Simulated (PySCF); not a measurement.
Gas-phase reaction: 3 CH₂FCF₃ + 2 H₂ = 4 CHF₃ + 2 CH₃

Energies from PySCF (xtb for GFN2), thermal terms from the rigid-rotor harmonic-oscillator model, ideal gas at 1 bar. † marks an energy on the PBE0/def2-TZVP geometry and frequencies; other levels use their own. MP2 and CCSD(T) freeze the core. 6-31G* has spherical d functions here. Open shells (unrestricted): CH₃ (multiplicity 2); the rest are closed-shell singlets. GFN2 has no spin-polarisation term. MP2 isn't extrapolated to the basis-set limit; its ΔH°(298 K) is 218.8 kJ in def2-SVP and 224.8 kJ in def2-TZVPP. CCSD(T) isn't extrapolated to the basis-set limit; its ΔH°(298 K) is 213.7 kJ in def2-SVP and 215.0 kJ in def2-TZVPP. The harmonic model lacks anharmonicity and excited electronic states, which grow with temperature; levels with a mode under 35 cm⁻¹ are left out. Internal rotation in CH₂FCF₃ is treated as a harmonic vibration of one conformer, which makes the entropy rough.

```json
[
 {"level": "CCSD(T)/def2-SVP†", "ΔE electronic, kJ": "203", "ΔH°(298 K), kJ": "214", "ΔS°(298 K), J/K": "218", "ΔG°(1200 K), kJ": "-22"},
 {"level": "GFN2-xTB", "ΔE electronic, kJ": "368", "ΔH°(298 K), kJ": "385", "ΔS°(298 K), J/K": "200", "ΔG°(1200 K), kJ": "171"},
 {"level": "HF/6-31G*", "ΔE electronic, kJ": "65", "ΔH°(298 K), kJ": "76", "ΔS°(298 K), J/K": "231", "ΔG°(1200 K), kJ": "-177"},
 {"level": "M06-2X/def2-TZVP†", "ΔE electronic, kJ": "231", "ΔH°(298 K), kJ": "242", "ΔS°(298 K), J/K": "218", "ΔG°(1200 K), kJ": "7"},
 {"level": "MP2/def2-SVP†", "ΔE electronic, kJ": "208", "ΔH°(298 K), kJ": "219", "ΔS°(298 K), J/K": "218", "ΔG°(1200 K), kJ": "-17"},
 {"level": "PBE/def2-TZVP†", "ΔE electronic, kJ": "210", "ΔH°(298 K), kJ": "221", "ΔS°(298 K), J/K": "218", "ΔG°(1200 K), kJ": "-15"},
 {"level": "PBE0/def2-QZVP†", "ΔE electronic, kJ": "193", "ΔH°(298 K), kJ": "204", "ΔS°(298 K), J/K": "218", "ΔG°(1200 K), kJ": "-31"},
 {"level": "PBE0/def2-SVP†", "ΔE electronic, kJ": "215", "ΔH°(298 K), kJ": "226", "ΔS°(298 K), J/K": "218", "ΔG°(1200 K), kJ": "-9"}
]
```
ΔH° is lowest at HF/6-31G* and highest at GFN2-xTB. No reference value is set beside these.
